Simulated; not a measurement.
Someone proposes this structure and relaxes it. C2H7Si (intended: SMILES C[SiH]C), positions of Si2 and C3 exchanged.

```xyz
10

C     -1.5623     0.2119     0.1830
Si     1.5738     0.1743    -0.0173
C      0.0081    -0.8642     0.2632
H     -1.5291     0.8747    -0.6810
H     -2.4508    -0.4047     0.0908
H     -1.6789     0.8284     1.0701
H     -0.0570    -1.9942    -0.6679
H      1.6837     0.4338    -1.0703
H      2.4708    -0.3628     0.2813
H      1.5418     1.1027     0.5483
```
Charge 0, spin multiplicity 2.

Calculation: PBE/def2-TZVP, unrestricted as run.

After 28 energy evaluations the energy has fallen by 1058.5 kJ/mol and it rearranges, SMILES C[CH][SiH3]. Against the start: Newly counted as bonds: C1–C3 (1.91 → 1.49 Å), C3–H7 (1.47 → 1.10 Å). The end point (C1): minimum.

Final geometry:
Bonds (Å): C1–C3 1.491, C1–H4 1.107, C1–H5 1.105, C1–H6 1.100, Si2–C3 1.848, Si2–H8 1.504, Si2–H9 1.496, Si2–H10 1.501, C3–H7 1.095; angles (°): C3–C1–H4 111.3, C3–C1–H5 111.5, C3–C1–H6 113.0, H4–C1–H5 105.4, H4–C1–H6 107.4, H5–C1–H6 107.8, C3–Si2–H8 112.0, C3–Si2–H9 110.6, C3–Si2–H10 110.5, H8–Si2–H9 107.9, H8–Si2–H10 106.3, H9–Si2–H10 109.5, C1–C3–Si2 124.9, C1–C3–H7 116.0, Si2–C3–H7 119.0.

Another start of this set ends 83.9 kJ/mol lower at this level (the intended structure, SMILES C[SiH]C; Cs). At the end point <S²> = 0.75. Bonds are judged by distance (1.2 times the sum of covalent radii, 1.32 for bridging hydrogen, 1.5 where pieces are held stiffly; atoms across a flat four-ring of two O, N, S or halogen bridges, and doubly bridged s-block atoms, are not joined).
